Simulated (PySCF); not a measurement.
Structure problem from calculated spectra and properties.

Formula: C6H5N3Se.

* NMR, other nuclei: isotropic shieldings of nuclei other than C and H, by class: -118 (1 N), -99 (1 N), -61 (1 N), 638 (1 Se) ppm [GIAO KT2/pcSseg-1]
* Rotational structure: rotational constants A, B, C: 2.115, 0.601, 0.469 GHz [PBE0-D3(BJ)/def2-SVP]
* Dipole: 1.53 D [PBE0/def2-SVPD]
* 1H NMR: chemical shifts (computed TMS as zero) by class: 8.30 (1 H), 7.40 (1 H), 4.11 (3 H) ppm [GIAO KT2/pcSseg-1]
* 13C NMR: chemical shifts (computed TMS as zero) by class: 158.0 (1 C), 142.1 (1 C), 134.4 (1 C), 131.6 (1 C), 108.7 (1 C), 47.3 (1 C) ppm [GIAO KT2/pcSseg-1]
* Valence photoelectron: vertical ionisation energy: 9.07 eV [ΔSCF PBE0/def2-SVPD]

Gas-phase values; electronic properties from PySCF, density fitting. Levels stand in brackets. The structure is a single PBE0-D3(BJ)/def2-SVP conformer in the gas phase; no vibrational or solvent corrections. The calculation is non-relativistic and has no spin–orbit coupling, an omission that weighs most on selenium. NMR classes are plain means over equivalent atoms (diastereotopic ones count apart unless rotation or inversion swaps them), as if these changed places fast.

Question: What is the compound? Reason from the data.

Answer: Numbering: `[CH3:1]/[N:2]=[CH:3]\[c:4]1[cH:5][c:6]([C:7]#[N:8])[se:9][n:10]1`. 6 carbons fall into 6 classes; from least to most shielded: substituted aromatic carbon [C4] (158.0 ppm), imine carbon [C3] (142.1 ppm), substituted aromatic carbon [C6] (134.4 ppm), aromatic CH carbon [C5] (131.6 ppm), nitrile carbon [C7] (108.7 ppm), N-methyl carbon [C1] (47.3 ppm). Hydrogen classes from least to most shielded: 1 H on an imine carbon, C3 (8.30 ppm), 1 H on an aromatic CH carbon, C5 (7.40 ppm), 3 H on an N-methyl carbon, C1 (4.11 ppm). The other shieldings belong to: -118 ppm, imine nitrogen [N2]; -99 ppm, pyridine-type nitrogen [N10]; -61 ppm, nitrile nitrogen [N8]; 638 ppm, selenium bonded to C and N [Se9]. The first electron is taken from the HOMO, whose largest Löwdin shares are 0.53 on the imine nitrogen, 0.12 on the N-methyl carbon, 0.10 on the imine carbon and 0.05 on a substituted aromatic carbon. The optimised geometry has point group Cs and is an asymmetric top. Structure: `C/N=C\c1cc(C#N)[se]n1`. Computed isomers that give other values at the same levels: `C[Se]C#Cc1ncncn1` (rotational constant A: 3.893 GHz; this holds for the one conformer computed). The assignments are read from this structure; whether some other isomer fits the data as well wasn't checked. NMR values of atoms bound to Se lack the spin–orbit term that these neighbours bring.

Conformer computed: `[CH3:1]/[N:2]=[CH:3]\[c:4]1[cH:5][c:6]([C:7]#[N:8])[se:9][n:10]1`: N2–C3–C4–C5 -179°.

Wall time of the runs with 15 atoms in the input: KT2/pcSseg-1 NMR shielding, 88 s; PBE0-D3(BJ)/def2-SVP geometry optimisation (2 runs), 87 s to 3.7 min each; TDDFT PBE0/def2-SVPD, 9.2 min. They ran on one thread of Arm Neoverse V1 (where recorded). This isn't a like-for-like benchmark. Some hosts were shared with other jobs.
